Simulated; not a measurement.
Lv, configuration [Rn] 5f14 6d10 7s2 7p4 (a chosen configuration; the ground configuration is not known). Calculated with a radial shooting solver on a logarithmic mesh with Libxc functionals: scalar-relativistic Kohn-Sham, PBEsol, spin-polarised, spherical densities, point nucleus; open shells are filled with parallel spins first (spin-orbit coupling, left out, can overturn this in heavy ions).

Local quantities along the radius. ELF = 1/(1 + alpha^2) is the electron localisation function; alpha = (tau - tau_W)/tau_unif compares the Pauli kinetic energy density with that of the uniform gas (summed over spins). tau is taken from the large components.

```
   r/bohr * ELF (the largest magnitude, 1, reaches the edge; | marks zero)
0.0008216 |                                                      *
0.0009642 |                                                      *
 0.001131 |                                                      *
 0.001328 |                                                      *
 0.001558 |                                                      *
 0.001829 |                                                      *
 0.002146 |                                                      *
 0.002518 |                                                      *
 0.002955 |                                                      *
 0.003468 |                                                     *
  0.00407 |                                                     *
 0.004776 |                                                    *
  0.00556 |                                                  *
 0.006524 |                                             *
 0.007656 |                                     *
 0.008985 |                           *
  0.01054 |                    *
  0.01237 |                 *
  0.01452 |                   *
  0.01704 |                         *
     0.02 |                                 *
  0.02347 |                                       *
  0.02754 |                                         *
  0.03232 |                                       *
  0.03792 |                                *
   0.0445 |                       *
  0.05222 |                  *
  0.06129 |                      *
  0.07192 |                               *
   0.0844 |                                     *
  0.09904 |                                   *
   0.1162 |                          *
   0.1364 |                  *
   0.1601 |                      *
   0.1878 |                                 *
   0.2204 |                                     *
   0.2587 |                                 *
   0.3035 |                    *
   0.3562 |                *
    0.418 |                           *
   0.4906 |                                  *
   0.5757 |                                *
   0.6756 |                          *
   0.7928 |                       *
   0.9229 |                         *
    1.083 |                             *
    1.271 |                              *
    1.492 |                           *
     1.75 |                         *
    2.054 |                        *
     2.41 |                         *
    2.829 |                           *
    3.319 |                             *
    3.895 |                           *
    4.571 |                     *
    5.364 |           *
    6.295 |    *
    7.387 |*
    8.669 *
    10.17 *
```

On this mesh the ELF has minima near r = 0.012, 0.052, 0.14, 0.36, 0.79, 2.1 bohr, which separate the shells, and maxima near 0.028 (0.76), 0.084 (0.69), 0.22 (0.70), 0.49 (0.64), 1.3 (0.56), 3.3 (0.54).

The run behind this took 0.61 s on one thread of Arm Neoverse N1. The host was shared, so the time is rough.
